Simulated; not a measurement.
All-electron atom: the manganese ion Mn2+ in [Ne] 3s1.5 3p6 3d5.5 (fractional occupations, a model configuration).

Calculated with a radial shooting solver on a logarithmic mesh with Libxc functionals: Dirac Kohn-Sham, PBE, spin-unpolarised, spherical densities, finite nucleus; open shells are shared between the two j in proportion to 2j + 1; Fermi nuclear charge, rms radius 3.7057 fm.

Energy parts (eV):
part                      energy
total                 -31455.542
kinetic                31857.625
electron-nucleus      -74733.022
Hartree                12820.517
exchange-correlation   -1400.662

Orbitals (lengths in bohr, moments of r in powers of bohr):
| orbital | occ. | eigenvalue (eV) | <r^4> | <r> | small-component weight |
|---|---|---|---|---|---|
| 1s1/2 | 2 | -6449.031 | 0.00006398 | 0.06090 | 8.07e-03 |
| 2s1/2 | 2 | -762.6984 | 0.01486 | 0.2792 | 1.47e-03 |
| 2p1/2 | 2 | -656.0982 | 0.01118 | 0.2450 | 1.45e-03 |
| 2p3/2 | 4 | -645.6534 | 0.01164 | 0.2479 | 1.43e-03 |
| 3s1/2 | 1.5 | -104.4564 | 1.131 | 0.8508 | 3.15e-04 |
| 3p1/2 | 2 | -74.0177 | 1.564 | 0.8959 | 2.78e-04 |
| 3p3/2 | 4 | -72.7438 | 1.627 | 0.9048 | 2.73e-04 |
| 3d3/2 | 2.2 | -24.9934 | 6.709 | 1.133 | 1.75e-04 |
| 3d5/2 | 3.3 | -24.8676 | 6.814 | 1.138 | 1.74e-04 |
| 4s1/2 | 0 | -19.5504 | 87.03 | 2.582 | 4.48e-05 |
| 4p1/2 | 0 | -14.0391 | 173.6 | 3.052 | 3.32e-05 |
| 4p3/2 | 0 | -13.9319 | 178.1 | 3.073 | 3.29e-05 |

The highest occupied level is 3d5/2 at -24.868 eV. Summed over all electrons, <r^2> = 16.80 bohr^2, which gives a Langevin (diamagnetic) susceptibility term of -13.3 x 10^-6 cm^3/mol.

The run behind this took 0.13 s (wall time) on one thread (processor not recorded).
